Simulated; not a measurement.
Computed order of ionisation of lead. At each step one electron was removed from each of the four highest sub-shells of the ion before, moves of one valence electron (up to charge 6) and the configuration listed by NIST were tried, and the lowest configuration was kept. Level of theory: scalar-relativistic Kohn-Sham, PBE, spin-polarised, spherical densities, finite nucleus; Fermi nuclear charge, rms radius of each element as measured or else 0.836 A^(1/3) + 0.57 fm (a radial shooting solver on a logarithmic mesh with Libxc functionals). Open shells are filled with parallel spins first.

| species | lowest configuration found | NIST configuration | margin to the next tried (eV) | IE (eV) | NIST IE (eV) | kind |
|---|---|---|---|---|---|---|
| Pb | [Hg] 6p2 | same | 7.030 | 6.988 | 7.417 | exp. |
| Pb+ | [Hg] 6p1 | same | 8.137 | 13.635 | 15.032 | exp. |
| Pb2+ | [Hg] | same | 9.556 | 32.147 | 31.937 | exp. |
| Pb3+ | [Xe] 4f14 5d10 6s1 | same | 11.483 | 42.932 | 42.333 | exp. |
| Pb4+ | [Xe] 4f14 5d10 | same | 13.845 | 69.581 | 68.8 | semi-emp. |
| Pb5+ | [Xe] 4f14 5d9 | same | 16.707 | 85.933 | 83 | theory |
| Pb6+ | [Xe] 4f14 5d8 | same | 19.609 | 102.95 | 100 | theory |
| Pb7+ | [Xe] 4f14 5d7 | same | 69.223 | 120.53 | 120 | theory |
| Pb8+ | [Xe] 4f14 5d6 | same | 70.555 | 138.61 | 138 | theory |
| Pb9+ | [Xe] 4f14 5d5 | same | 71.917 | 162.94 | 158 | theory |
| Pb10+ | [Xe] 4f14 5d4 | same | 67.464 | 182.69 | 182 | theory |
| Pb11+ | [Xe] 4f14 5d3 | same | 69.582 | 202.88 | 203 | theory |
| Pb12+ | [Xe] 4f14 5d2 | same | 71.828 | 223.46 | 224 | theory |
| Pb13+ | [Xe] 4f14 5d1 | same | 74.226 | 244.37 | 245 | semi-emp. |

Reference values: NIST Atomic Spectra Database (exp. = measured, semi-emp. = semi-empirical, theory = theoretical value adopted there). Open shells are spherical and high-spin; term and fine-structure splittings are not resolved. Spin-orbit splitting is averaged out at the scalar-relativistic level.

Beside tabulated values, note that scalar-relativistic runs lack spin-orbit coupling.

Timing: 15 timed runs behind this took 0.2 to 2.9 s of wall time each (median 0.21 s), on one thread (processor not recorded).
